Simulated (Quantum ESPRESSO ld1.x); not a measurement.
Values are calculated unless marked as measured or tabulated.
Q: Species: Po IV. Configuration: [Hg] 6p1. Level of theory: Dirac Kohn-Sham, BLYP, spin-unpolarised, spherical densities, point nucleus; open shells fill j = l - 1/2 first (ld1.x of Quantum ESPRESSO 7.5). Some entries of the table are withheld. Estimate them.

| orbital | occ. | eigenvalue (eV) | <r> (bohr) |
|---|---|---|---|
| 1s1/2 | 2 | -93151.628 | 0.01553 |
| 2s1/2 | 2 | -16819.753 | 0.06464 |
| 2p1/2 | 2 | (1) | 0.05291 |
| 2p3/2 | 4 | (2) | 0.06208 |
| 3s1/2 | 2 | -4102.870 | 0.1681 |
| 3p1/2 | 2 | (3) | (4) |
| 3p3/2 | 4 | (5) | (6) |
| 3d3/2 | 4 | (7) | 0.1521 |
| 3d5/2 | 6 | (8) | 0.1571 |
| 4s1/2 | 2 | -975.715 | 0.3699 |
| 4p1/2 | 2 | (9) | 0.3704 |
| 4p3/2 | 4 | (10) | 0.4053 |
| 4d3/2 | 4 | -501.288 | 0.4079 |
| 4d5/2 | 6 | -475.731 | 0.4190 |
| 4f5/2 | 6 | -204.297 | 0.4261 |
| 5s1/2 | 2 | -199.747 | 0.8095 |
| 4f7/2 | 8 | -198.318 | 0.4321 |
| 5p1/2 | 2 | -154.419 | 0.8587 |
| 5p3/2 | 4 | -127.170 | 0.9461 |
| 5d3/2 | 4 | -63.309 | 1.144 |
| 5d5/2 | 6 | -59.819 | 1.182 |
| 6s1/2 | 2 | -43.172 | 1.937 |
| 6p1/2 | 1 | -32.367 | 2.222 |
| 6p3/2 | 0 | -28.786 | 2.446 |

A: 
(1) 2p1/2 eigenvalue (eV): -16166.581
(2) 2p3/2 eigenvalue (eV): -13708.860
(3) 3p1/2 eigenvalue (eV): -3807.937
(4) 3p1/2 <r> (bohr): 0.1587
(5) 3p3/2 eigenvalue (eV): -3255.753
(6) 3p3/2 <r> (bohr): 0.1754
(7) 3d3/2 eigenvalue (eV): -2775.092
(8) 3d5/2 eigenvalue (eV): -2658.524
(9) 4p1/2 eigenvalue (eV): -846.996
(10) 4p3/2 eigenvalue (eV): -709.965

Time and hardware: the calculation behind this took 1.6 s on one thread (processor not recorded).
